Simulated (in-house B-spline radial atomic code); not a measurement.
**Ionising Rn3+ with different functionals**

Computed with an all-electron radial atomic-structure program (B-spline basis): scalar-relativistic (spin-free X2C) Hamiltonian, Fermi nucleus of rms radius 5.6915 fm, spin-polarised at highest spin, spherical fractional occupations for the functionals, the average over the highest-spin determinants for Hartree-Fock. The ionisation energy is the difference of two self-consistent energies, [Xe] 4f14 5d10 6s2 6p3 → [Xe] 4f14 5d10 6s2 6p2, without Breit or QED terms; ε is the level of the shell that loses the electron (its least bound occupied spin orbital). There is no spin-orbit coupling in this Hamiltonian.

Hybrids are left out here: with spherical fractional occupations of an open shell their exact exchange keeps a self-interaction that integer-occupation calculations don't have.

```tsv
method	rung	ΔSCF (eV)	-ε(6p) (eV)
Hartree-Fock	Hartree-Fock	40.39	40.72
LDA VWN5	LDA	40.85	35.84
LDA PW92	LDA	40.84	35.83
LDA exchange-only	LDA	39.75	34.79
PBE	GGA	40.67	35.72
PBEsol	GGA	?	?
BLYP	GGA	40.40	35.39
RPBE	GGA	40.63	35.69
PW91	GGA	40.74	35.78
BP86	GGA	40.77	35.79
AM05	GGA	40.71	35.73
OLYP	GGA	40.67	35.70
TPSS	meta-GGA	40.70	35.79
SCAN	meta-GGA	41.23	36.34
r2SCAN	meta-GGA	?	?
revTPSS	meta-GGA	40.76	35.86
```

Question: What does PBEsol give?

Answer: ΔSCF 40.74 eV, and -ε(6p) = 35.77 eV.

Question: What does r2SCAN give?

Answer: ΔSCF 41.14 eV, and -ε(6p) = 36.26 eV.

Question: How do they compare with the NIST value?

Answer: NIST lists 37 eV ± 1.7 (tabulated theory, ground level to ground level). Errors run from +2.85 to +4.33 eV. The correlated functionals all miss on the same side by more than they spread, so the cause is common to them (spin-orbit coupling, Breit-QED terms, multiplet and fine-structure energies, or a listed next ion that isn't the cheapest removal here) and closeness doesn't rank the functionals. Hartree-Fock also lacks correlation.

Run times: 16 timed runs behind this needed 0.33 to 0.57 s of wall time each (median 0.38 s), on one thread (processor not recorded).
